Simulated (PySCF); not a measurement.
NICS in rings of unrelated molecules.

Probes without a nucleus sit at each ring's centroid and 1 Å off its mean plane on both sides; NICS is minus the shielding there, NICSzz its component along the normal. Level: GIAO PBE0/pcSseg-1 (PySCF, non-relativistic, gas phase) on the GFN2-xTB geometries, one conformer each. Atom numbers follow the mapped SMILES.

Question: Order these rings by mean NICS(1)zz, lowest (most negative) first (ppm).
A. ring C2–C3–C4–C5–C6–P7 in `[Cl:1][c:2]1[cH:3][cH:4][cH:5][cH:6][p:7]1`
B. ring C3–C4–Si5 in `[CH2:1]=[CH:2][C@@H:3]1[CH2:4][Si@@H:5]1[SH:6]`
C. ring Si3–C4–Si5–C7 in `[CH3:1][CH2:2][Si@@H:3]1[CH2:4][Si@H:5]([CH3:6])[C@@H:7]1[F:8]`
D. ring C2–Si3–Si4–Si7 in `[CH3:1][C@H:2]1[SiH2:3][Si@@H:4]([S:5][SiH3:6])[SiH2:7]1`
E. ring C2–C3–S4–C6 in `[O:1]=[C:2]1[CH2:3][S@@:4](=[O:5])[C@H:6]1[S:7][SiH3:8]`
F. ring N3–C4–C5–N6–C7 in `[Cl:1][SiH2:2][n:3]1[cH:4][cH:5][n:6][cH:7]1`
G. ring C6–C8–C9 in `[CH3:1][S:2][Si@H:3]([CH3:4])[S:5][C:6]1([CH3:7])[CH2:8][CH2:9]1`

Answer: F (-30.3), A (-25.5), G (-21.4), B (-13.6), E (-0.4), C (2.7), D (4.4).

```csv
SMILES,ring,NICS(0),NICS(1),NICS(1)zz,HOMA,rms pucker (Å),ring atoms with four or more neighbours
Cl[SiH2]n1ccnc1,5-membered ring with 2 N; formal bonds all aromatic,-12.3,-11.2,-30.3,0.85,0.00,0
Clc1ccccp1,6-membered ring with P; formal bonds all aromatic,-7.8,-10.3,-25.5,0.92,0.00,0
CS[Si@H](C)SC1(C)CC1,3-membered carbocycle; formal bonds all single,-43.8,-8.2,-21.4,–,0.00,3
C=C[C@@H]1C[Si@@H]1S,3-membered ring with Si; formal bonds all single,-25.7,-7.4,-13.6,–,0.00,3
O=C1C[S@@](=O)[C@H]1S[SiH3],4-membered ring with S; formal bonds all single,4.7,-1.5,-0.4,–,0.11,2
CC[Si@@H]1C[Si@H](C)[C@@H]1F,4-membered ring with 2 Si; formal bonds all single,-0.6,-1.6,2.7,–,0.06,4
C[C@H]1[SiH2][Si@@H](S[SiH3])[SiH2]1,4-membered ring with 3 Si; formal bonds all single,0.5,-1.1,4.4,–,0.01,4
```

NICS(0) gives another order. The isotropic NICS(1) gives another order. HOMA uses Krygowski's 1993 parameters; it is left out where a ring has a four-coordinate atom, a triple bond, no multiple bond or a kind of bond without parameters. NICS(1) and NICS(1)zz are means over the two faces.

Time and hardware: 7 timed runs behind this (PBE0/pcSseg-1 NMR shielding; inputs of 11 to 23 atoms) took 14 s to 1.9 min of wall time each (median 58 s), on one thread of Arm Neoverse N1 or Arm Neoverse V2. The hosts were shared, so the times are rough.
